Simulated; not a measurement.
Consider the formal exchange of groups at a B–Si bond: `C=CB(N)[SiH2]F` + `CF` → `C=CB(N)CF` + `F[SiH3]`.

Computed with an electronic-structure code on PBE0-D4/def2-TZVP structures; ΔE is electronic, products minus reactants. CCSD(T)/CBS adds triple-zeta CCSD(T) − MP2 to the extrapolated MP2 energy (def2 sets, frozen cores). This one scheme is used for every species. Functionals use def2-TZVPP. B3LYP here is the variant with VWN-RPA as its local correlation; programs differ in this. Each species was taken in one conformer, which may not be the lowest.

| level | ΔE (kcal/mol) | difference from CCSD(T)/CBS |
| --- | --- | --- |
| PBE-D4 | -1.0 | 2.3 |
| r2SCAN-D4 | -3.0 | 0.3 |
| PBE0-D4 | -1.9 | 1.4 |
| B3LYP-D4 | -2.9 | 0.4 |
| ωB97X-V | -3.7 | -0.4 |
| ωB97M-V | -4.5 | -1.2 |
| B2PLYP | -3.8 | -0.5 |
| PBE | -1.4 | 1.9 |
| r2SCAN | -3.1 | 0.2 |
| PBE0 | -2.3 | 1.0 |
| B3LYP | -3.5 | -0.2 |
| HF/def2-TZVPP | -5.8 | -2.5 |
| MP2/def2-TZVPP | -4.0 | -0.7 |
| SCS-MP2/def2-TZVPP | -4.1 | -0.8 |
| CCSD/def2-TZVPP | -3.9 | -0.6 |
| CCSD(T)/def2-TZVPP | -3.5 | -0.2 |
| HF/def2-QZVPP | -5.8 | -2.5 |
| MP2/def2-QZVPP | -3.9 | -0.6 |
| SCS-MP2/def2-QZVPP | -4.1 | -0.8 |
| HF/CBS(def2) | -5.8 | -2.5 |
| MP2/CBS(def2) | -3.8 | -0.5 |
| CCSD/CBS(def2) | -3.8 | -0.5 |
| CCSD(T)/CBS | -3.3 | 0 |

Largest T1 diagnostic among the species: 0.013.

From PBE to PBE0 (25 % exact exchange), in def2-TZVPP and without D4, ΔE moves by −0.9 kcal/mol. In def2-TZVPP, CCSD(T) changes the Hartree–Fock value by +2.3 kcal/mol (the triples alone add +0.5 kcal/mol) and MP2 changes it by +1.8 kcal/mol.

CCSD(T)/CBS has its own doubt, a few kJ/mol and more with outer-core shells, so smaller differences from it don't rank the levels.

Wall-clock times of runs on species here (5 to 13 atoms): PBE-D4/def2-TZVPP single point (4 runs), 0.65 to 3.5 s each; r2SCAN-D4/def2-TZVPP single point (4 runs), 1.4 to 7 s each; wB97M-V/def2-TZVPP single point (4 runs), 2.5 to 16 s each; CCSD(T)/def2-TZVPP single point (4 runs), 1.4 s to 18 min each. They ran on 2 to 4 threads of Arm Neoverse V1 (where recorded). Some hosts were shared with other jobs. The program was a development build.
